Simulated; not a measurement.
Reactions of `[SiH3][SiH2][TeH]`.

Calculated with an electronic-structure code (gas phase, PBE0-D4/def2-TZVP geometries, no zero-point term in ΔE). CCSD(T)/CBS adds triple-zeta CCSD(T) − MP2 to the extrapolated MP2 energy (def2 sets, frozen cores). This one scheme is used for every species. def2 core potentials past Kr. For Te outer-core shells are correlated without core-valence functions, which leaves a few kJ/mol of doubt a bond. Each species was taken in one conformer, which may not be the lowest.

Question: Order these by ΔE at CCSD(T)/CBS, lowest first. (Best estimate.)
A. `[SiH3][SiH2][TeH]` + `NBO` → `NB(O)[TeH]` + disilane
B. `[SiH3][SiH2][TeH]` + `NBO` → `NBO[SiH3]` + `[SiH3][TeH]`
C. `[SiH3][SiH2][TeH]` + `C=C[Si](N)(O)Cl` → `C=C[Si](N)(Cl)O[SiH3]` + `[SiH3][TeH]`
D. `[SiH3][SiH2][TeH]` + `C=CCN` → `C=CCN[SiH3]` + `[SiH3][TeH]`
E. `[SiH3][SiH2][TeH]` + `C[SiH3]` → `[SiH3]C[SiH2][TeH]` + SiH₄
F. `[SiH3][SiH2][TeH]` + propane → `CC(C)[TeH]` + disilane
G. `[SiH3][SiH2][TeH]` + `BC=C` → `C=CB[SiH2][SiH3]` + H₂Te
H. `[SiH3][SiH2][TeH]` + `O[Si]F` → `F[Si]O[SiH3]` + `[SiH3][TeH]`

Answer: C (-100.4 kJ/mol), H (-89.9 kJ/mol), B (-81.2 kJ/mol), D (-43.6 kJ/mol), E (-3.6 kJ/mol), A (+33.0 kJ/mol), G (+73.7 kJ/mol), F (+91.1 kJ/mol).

Largest T1 diagnostic: 0.015, for `O[Si]F`.

Wall times of runs on species here (3 to 15 atoms): PBE0-D4/def2-TZVP relaxation (20 runs), 1.4 s to 2.7 min each on 2 to 4 threads, plus one NVIDIA H100 GPU for 2 of the runs; PBE0-D4/def2-TZVP vibrational analysis (16 runs), 1.5 s to 4.2 min each on 2 to 4 threads. They ran on various AMD EPYC and Arm Neoverse processors (where recorded). Some hosts and some GPUs were shared, and the program was a development build.
